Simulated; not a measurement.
One start relaxed at several levels (unnamed code in def2-TZVP with def2 ECPs; r2SCAN unrestricted, B3LYP (VWN5) unrestricted, PBE0 unrestricted): HgCl2, multiplicity 1.

```xyz
3

Hg    -0.0084     0.0049    -0.0166
Cl     1.6219     0.4373    -1.5353
Cl    -1.6135    -0.4422     1.5520
```
Charge 0, spin multiplicity 1.

Bonds are judged by distance (1.2 times the sum of covalent radii, 1.32 for bridging hydrogen, 1.5 where pieces are held stiffly; atoms across a flat four-ring of two O, N, S or halogen bridges, and doubly bridged s-block atoms, are not joined).

```tsv
level	first stationary point	lowering from it (kcal/mol)	final structure	point group	Cl–Hg bonds (Å)	lowest mode (cm⁻¹)	rough cost (core-s, shared machine)
r2SCAN	minimum	0.0	same bonds, linear	D∞h	2.262	100	90
B3LYP (VWN5)	minimum	0.0	same bonds, linear	D∞h	2.287	97	70
PBE0	minimum	0.0	same bonds, linear	D∞h	2.257	101	60
```

No other multiplicity that converged ends lower. At the end point <S²> = 0.00. Spin–orbit coupling is left out, which matters for heavy atoms.
